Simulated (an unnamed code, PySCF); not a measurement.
Noncovalent pair: HF (SMILES F) (first 2 atoms) with CHF3 (SMILES FC(F)F); geometry from B3LYP-D3(BJ)/def2-TZVP, rigid monomers moved along the line of their centres of mass till H2···F3 is 1.83 Å.
(charge 0, multiplicity 1):
```xyz
7

F      0.25024     0.23257    -0.14423
H     -0.02466     0.91422     0.42293
F     -0.16773     1.12357     2.23585
C      0.21655    -0.05161     2.80063
F     -0.82333    -0.53473     3.48393
F      1.21034     0.21112     3.65204
H      0.53471    -0.74481     2.02336
```

Quantity: the interaction energy.

Interaction energies are E(AB) − E(A) − E(B) at the monomers' geometry in the complex; basis-set methods are counterpoise corrected.

Frozen-core correlation. CBS: X⁻³ extrapolation of the correlation energy, Hartree–Fock from the larger set.

Codes used: unnamed code (Gaussian basis) for Hartree–Fock, density functionals and correlated methods; PySCF for the dispersion terms.

Costs are ratios of core time to PBE/def2-TZVPPD (roughly 7 s), for whole runs (searches for the state included, and forces where a run took them) on one shared machine, so rough; each difference counts from -2.32 kcal/mol (MP2/CBS(aug-cc-pVDZ, aug-cc-pVTZ) + ΔCCSD(T)/aug-cc-pVDZ, a level with limits of its own).

| level | basis functions | cost | difference (kcal/mol) |
|---|---|---|---|
| PBE/def2-TZVPPD | 231 | ×1 | 0.59 |
| PBE-D3(BJ)/def2-TZVPPD | 231 | ×1 | 0.03 |
| MP2/aug-cc-pVTZ | 276 | ×1 | 0.36 |
| B3LYP/def2-TZVPPD | 231 | ×1 | 0.79 |
| B3LYP-D3(BJ)/def2-TZVPPD | 231 | ×1 | -0.08 |
| PBE0/def2-TZVPPD | 231 | ×1 | 0.35 |
| PBE0-D3(BJ)/def2-TZVPPD | 231 | ×1 | -0.12 |
| r2SCAN/def2-TZVPPD | 231 | ×2 | -0.43 |
| r2SCAN-D3(BJ)/def2-TZVPPD | 231 | ×2 | -0.60 |
| wB97X-V/def2-TZVPPD | 231 | ×3 | -0.13 |
| wB97M-V/def2-TZVPPD | 231 | ×3 | -0.22 |
| CCSD(T)/aug-cc-pVDZ | 133 | ×10 | 0.63 |

The unnamed code is a first-principles code.
